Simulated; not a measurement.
Reactions of CH$_{5}$AlClNOSi, SMILES `[AlH2][NH][Si]1(Cl)CO1`.

Computed with an electronic-structure code on PBE0-D4/def2-TZVP structures; ΔE is electronic, products minus reactants. CCSD(T)/CBS adds triple-zeta CCSD(T) − MP2 to the extrapolated MP2 energy (def2 sets, frozen cores). This one scheme is used for every species. Functionals use def2-TZVPP. One conformer a species, not always the lowest. Close contacts that the SMILES don't draw, and that count in the energies: Al···F 2.01 Å in `FC[SiH2][NH][AlH2]`.

```tsv
reaction	CCSD(T)/CBS(def2) (kcal/mol)
`[AlH2][NH][Si]1(Cl)CO1` + `N[SiH2]CF` → `FC[SiH2][NH][AlH2]` + `N[Si]1(Cl)CO1`	-6.2
`[AlH2][NH][Si]1(Cl)CO1` + `CCO` → `CC[O][AlH2]` + `N[Si]1(Cl)CO1`	-7.6
`[AlH2][NH][Si]1(Cl)CO1` + `FC#C[SiH3]` → `F[Si]1(Cl)CO1` + `[AlH2][NH]C#C[SiH3]`	?
`[AlH2][NH][Si]1(Cl)CO1` + `NCS` → `NC[S][AlH2]` + `N[Si]1(Cl)CO1`	-2.4
`[AlH2][NH][Si]1(Cl)CO1` + CH₄ → `C[Si]1(Cl)CO1` + `[NH2][AlH2]`	17.5
`[AlH2][NH][Si]1(Cl)CO1` + `CC(C)C` → `C[Si]1(Cl)CO1` + `CC(C)[NH][AlH2]`	22.5
`[AlH2][NH][Si]1(Cl)CO1` + `BOC` → `CO[Si]1(Cl)CO1` + `B[NH][AlH2]`	-0.7
`[AlH2][NH][Si]1(Cl)CO1` + `BO[SiH3]` → `[SiH3]O[Si]1(Cl)CO1` + `B[NH][AlH2]`	?
`[AlH2][NH][Si]1(Cl)CO1` + `CCNC` → `CC[N](C)[AlH2]` + `N[Si]1(Cl)CO1`	?
`[AlH2][NH][Si]1(Cl)CO1` + `CC(C)N` → `CC(C)[NH][AlH2]` + `N[Si]1(Cl)CO1`	2.1
```

Q: Fill in the missing values. (Estimate.)

A: The calculation gave: `[AlH2][NH][Si]1(Cl)CO1` + `FC#C[SiH3]` → `F[Si]1(Cl)CO1` + `[AlH2][NH]C#C[SiH3]`: -35.5 kcal/mol; `[AlH2][NH][Si]1(Cl)CO1` + `BO[SiH3]` → `[SiH3]O[Si]1(Cl)CO1` + `B[NH][AlH2]`: -7.5 kcal/mol; `[AlH2][NH][Si]1(Cl)CO1` + `CCNC` → `CC[N](C)[AlH2]` + `N[Si]1(Cl)CO1`: +3.5 kcal/mol.

Largest T1 diagnostic: 0.014, for `BOC`.

Wall-clock times of runs on species here (5 to 15 atoms): PBE0-D4/def2-TZVPP single point (24 runs), 0.25 to 4.8 s each; PBE0-D4/def2-TZVP relaxation (24 runs), 0.85 s to 1.9 min each; PBE0-D4/def2-TZVP vibrational analysis (18 runs), 1.7 s to 4.3 min each; CCSD(T)/def2-TZVPP single point (24 runs), 0.55 s to 17 min each. They ran on 2 to 4 threads of various Arm Neoverse and Intel Xeon processors (where recorded). Some hosts were shared, so the times are rough. The program was a development build.
